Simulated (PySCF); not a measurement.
**Electron correlation in Co⁺ (cobalt, charge +1)**

[Ar] 3d7 4p1, one real determinant (an excited configuration). All numbers are calculated (PySCF 2.14, the spin-free X2C one-electron Hamiltonian (Gaussian nucleus), in x2c-TZVPPall (6s5p4d2f1g, 64 functions)). Frozen: [Ne]; 16 electrons correlated.

```
  level  correlation energy (mhartree)
   CCSD                        -509.51
    (T)                         -10.00
CCSD(T)                        -519.51
```

Diagnostics: T1 = 0.011, D1 = 0.0304, largest double amplitude 0.037.

The real determinant used has ⟨L²⟩ near 14 against 20 for a pure G term, so it mixes terms.

Cost of the coupled-cluster step: about 18 core-seconds, for 16 correlated electrons.

Iterations:

```
CC2 = 0
CCSD nocc = (np.int64(10), np.int64(6)), nmo = (59, 59)
frozen orbitals [[0, 1, 2, 3, 4], [0, 1, 2, 3, 4]]
max_cycle = 100
direct = 0
conv_tol = 1e-08
conv_tol_normt = 1e-06
diis_space = 8
diis_start_cycle = 0
Init t2, MP2 energy = -0.522762486001226
Init E_corr(UCCSD) = -0.522762486001764
cycle = 1  E_corr(UCCSD) = -0.496560782747641  dE = 0.0262017033  norm(t1,t2) = 0.0688106
cycle = 2  E_corr(UCCSD) = -0.510066201325719  dE = -0.0135054186  norm(t1,t2) = 0.0236713
cycle = 3  E_corr(UCCSD) = -0.50859155921373  dE = 0.00147464211  norm(t1,t2) = 0.0128473
cycle = 4  E_corr(UCCSD) = -0.509310639555527  dE = -0.000719080342  norm(t1,t2) = 0.00563845
cycle = 5  E_corr(UCCSD) = -0.50953548826039  dE = -0.000224848705  norm(t1,t2) = 0.00249395
cycle = 6  E_corr(UCCSD) = -0.509442908619713  dE = 9.25796407e-05  norm(t1,t2) = 0.0018244
cycle = 7  E_corr(UCCSD) = -0.509451414777668  dE = -8.50615796e-06  norm(t1,t2) = 0.00123546
cycle = 8  E_corr(UCCSD) = -0.509493835497827  dE = -4.24207202e-05  norm(t1,t2) = 0.0009397
cycle = 9  E_corr(UCCSD) = -0.509529488697405  dE = -3.56531996e-05  norm(t1,t2) = 0.00207641
cycle = 10  E_corr(UCCSD) = -0.509499548409056  dE = 2.99402883e-05  norm(t1,t2) = 0.000695535
cycle = 11  E_corr(UCCSD) = -0.509480179618346  dE = 1.93687907e-05  norm(t1,t2) = 0.000557107
cycle = 12  E_corr(UCCSD) = -0.509512610037896  dE = -3.24304196e-05  norm(t1,t2) = 0.000417958
cycle = 13  E_corr(UCCSD) = -0.50950176729167  dE = 1.08427462e-05  norm(t1,t2) = 0.000272961
cycle = 14  E_corr(UCCSD) = -0.509515923926212  dE = -1.41566345e-05  norm(t1,t2) = 0.000188753
cycle = 15  E_corr(UCCSD) = -0.509512751760992  dE = 3.17216522e-06  norm(t1,t2) = 0.000148069
cycle = 16  E_corr(UCCSD) = -0.509509574361879  dE = 3.17739911e-06  norm(t1,t2) = 8.8799e-05
cycle = 17  E_corr(UCCSD) = -0.509512479595782  dE = -2.9052339e-06  norm(t1,t2) = 4.97493e-05
cycle = 18  E_corr(UCCSD) = -0.509512573963506  dE = -9.43677243e-08  norm(t1,t2) = 5.73846e-05
cycle = 19  E_corr(UCCSD) = -0.509511922223938  dE = 6.51739568e-07  norm(t1,t2) = 8.82437e-05
cycle = 20  E_corr(UCCSD) = -0.509512272476551  dE = -3.50252613e-07  norm(t1,t2) = 1.87536e-05
cycle = 21  E_corr(UCCSD) = -0.509512573022568  dE = -3.00546017e-07  norm(t1,t2) = 9.05643e-06
cycle = 22  E_corr(UCCSD) = -0.509512362972515  dE = 2.10050053e-07  norm(t1,t2) = 5.06063e-06
cycle = 23  E_corr(UCCSD) = -0.50951239489497  dE = -3.19224551e-08  norm(t1,t2) = 3.32611e-06
cycle = 24  E_corr(UCCSD) = -0.509512331693873  dE = 6.32010967e-08  norm(t1,t2) = 2.28366e-06
cycle = 25  E_corr(UCCSD) = -0.509512369589993  dE = -3.78961192e-08  norm(t1,t2) = 1.77173e-06
cycle = 26  E_corr(UCCSD) = -0.509512381377344  dE = -1.17873512e-08  norm(t1,t2) = 1.21142e-06
cycle = 27  E_corr(UCCSD) = -0.509512367129471  dE = 1.42478724e-08  norm(t1,t2) = 9.09629e-07
cycle = 28  E_corr(UCCSD) = -0.509512359889249  dE = 7.24022253e-09  norm(t1,t2) = 1.779e-06
cycle = 29  E_corr(UCCSD) = -0.509512363907839  dE = -4.01859024e-09  norm(t1,t2) = 7.66204e-07
UCCSD converged
E(UCCSD) = -1391.947324179258  E_corr = -0.5095123639078392
UCCSD(T) correction = -0.0100000141918474
```

The basis was made for the ground configuration and has no added diffuse functions, which can raise the energy of the promoted electron.

The reference is one real determinant that mixes LS terms of this configuration.

This basis was not built for core-valence correlation, so the inner-shell part is incomplete.
